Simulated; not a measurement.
A further run on diborane mono Et (C₂H₁₀B₂).

```yaml
crystal:
  periodic: [false, false, false]
  atoms:
    - {symbol: B, position_ang: [0.403272, 0.811378, -0.553619]}
    - {symbol: C, position_ang: [-1.043733, 0.167565, -0.536859]}
    - {symbol: C, position_ang: [-1.304617, -1.019714, 0.394689]}
    - {symbol: H, position_ang: [0.649141, 1.754415, -1.281778]}
    - {symbol: H, position_ang: [1.380269, -0.114318, -0.755917]}
    - {symbol: B, position_ang: [1.771179, 0.246902, 0.451464]}
    - {symbol: H, position_ang: [1.623557, -0.687825, 1.209412]}
    - {symbol: H, position_ang: [2.834273, 0.820244, 0.351876]}
    - {symbol: H, position_ang: [0.836267, 1.146262, 0.692439]}
    - {symbol: H, position_ang: [-1.282446, -0.104721, -1.591591]}
    - {symbol: H, position_ang: [-1.757614, 0.996658, -0.320921]}
    - {symbol: H, position_ang: [-1.122323, -0.755011, 1.456840]}
    - {symbol: H, position_ang: [-2.349155, -1.385585, 0.320779]}
    - {symbol: H, position_ang: [-0.638079, -1.876240, 0.163208]}
basis:
  gaussian: {orbitals: def2-mTZVPP, final_grid: {core_spheres: 20, valence_spheres: 16, degree: 47}}
hamiltonian: {xc: {name: HSE06}, dispersion: d3bjatm}
scf: {omitted_lower_state_checks: [starts]}
output: {forces: true}
```

```sh
$ dft run in.yaml --threads 4 --pin off --events-out ev --progress --plain --max-ram 3916MiB
```

It prints (some lines left out):

```
Functional definition: HSE06
1189 factors; integrals over basis functions are off by at most 1.2e-3 eV
111 factors; integrals over basis functions are off by at most 4.1e-7 eV
mean field evaluation 1: about -3577.4800 eV, gradient 5.6e1 eV
mean field evaluation 2: about -3573.2972 eV, gradient 6.7e1 eV
mean field evaluation 4: about -3585.3584 eV, gradient 2.2e0 eV
mean field evaluation 8: about -3585.3758 eV, gradient 1.2e-1 eV
mean field evaluation 16: about -3585.3758 eV, gradient 8.5e-6 eV
mean field -3585.37580505 eV, -131.7601305807 hartree, gradient 8.5e-6 eV, S^2 0.000000; 0 other end points of the search recorded, 0 dependent functions left out
reference -3585.37585272 eV, -131.7601323324 hartree; 16, 16 occupied and 110, 110 virtual orbitals, 1189 factors
Total energy: -3585.53017921 eV, -131.7658037264 hartree
Atom 0 at     0.403272     0.811378    -0.553619 Å, force     0.255112     0.072251     0.032823 eV/Å
Atom 1 at    -1.043733     0.167565    -0.536859 Å, force    -0.229914     0.220932    -0.277142 eV/Å
Atom 2 at    -1.304617    -1.019714     0.394689 Å, force    -0.022054    -0.276723     0.231398 eV/Å
Atom 3 at     0.649141     1.754415    -1.281778 Å, force    -0.091955    -0.380277     0.296439 eV/Å
Atom 4 at     1.380269    -0.114318    -0.755917 Å, force    -0.103700     0.237048     0.274408 eV/Å
Atom 5 at     1.771179     0.246902     0.451464 Å, force    -0.032717     0.014999    -0.025670 eV/Å
Atom 6 at     1.623557    -0.687825     1.209412 Å, force     0.044254     0.374380    -0.309172 eV/Å
Atom 7 at     2.834273     0.820244     0.351876 Å, force    -0.432417    -0.222323     0.030993 eV/Å
Atom 8 at     0.836267     1.146262     0.692439 Å, force     0.101745    -0.239769    -0.272444 eV/Å
Atom 9 at    -1.282446    -0.104721    -1.591591 Å, force     0.104206     0.067964     0.483117 eV/Å
Atom 10 at    -1.757614     0.996658    -0.320921 Å, force     0.303161    -0.393307    -0.049323 eV/Å
Atom 11 at    -1.122323    -0.755011     1.456840 Å, force    -0.080583    -0.089390    -0.497265 eV/Å
Atom 12 at    -2.349155    -1.385585     0.320779 Å, force     0.481209     0.204512     0.002997 eV/Å
Atom 13 at    -0.638079    -1.876240     0.163208 Å, force    -0.296347     0.409704     0.078841 eV/Å
Dipole moment:    -0.156741    -0.022158    -0.039500 e Å
Checks for a lower state left out: starts
```

Run time 2.4 s (4 threads of Arm Neoverse V2 on a shared host).

HSE06 is defined as in plane-wave codes, on full-range PBE exchange.
